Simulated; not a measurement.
The numbers below are computed, except where a source is named.
Species: O3+. Configuration: [He] 2s2 2p1 (the NIST ground configuration). Code: a radial shooting solver on a logarithmic mesh with Libxc functionals. Model: Dirac Kohn-Sham, AM05, spin-unpolarised, spherical densities, finite nucleus; open shells fill j = l - 1/2 first; Fermi nuclear charge, rms radius 2.6991 fm.

Unscreened Slater integrals over Kohn-Sham orbitals (cm^-1). Large and small components are both included. Empty in this configuration: 2p3/2.

integral,value
"F0(2p1/2,2p1/2)",217880
"F0(2p1/2,2s1/2)",208770
"G1(2p1/2,2s1/2)",126060
"F0(2p1/2,1s1/2)",302430
"G1(2p1/2,1s1/2)",40348
"F0(2p1/2,2p3/2)",217770
"G2(2p1/2,2p3/2)",102050
"F0(2s1/2,2s1/2)",202770
"F0(2s1/2,1s1/2)",284720
"G0(2s1/2,1s1/2)",23775
"F0(2s1/2,2p3/2)",208670
"G1(2s1/2,2p3/2)",126060
"F0(1s1/2,1s1/2)",1035400
"F0(1s1/2,2p3/2)",302050
"G1(1s1/2,2p3/2)",40271
"F0(2p3/2,2p3/2)",217660
"F2(2p3/2,2p3/2)",102040

Cost: the calculation behind this took 0.04 s of wall time on one thread (processor not recorded).
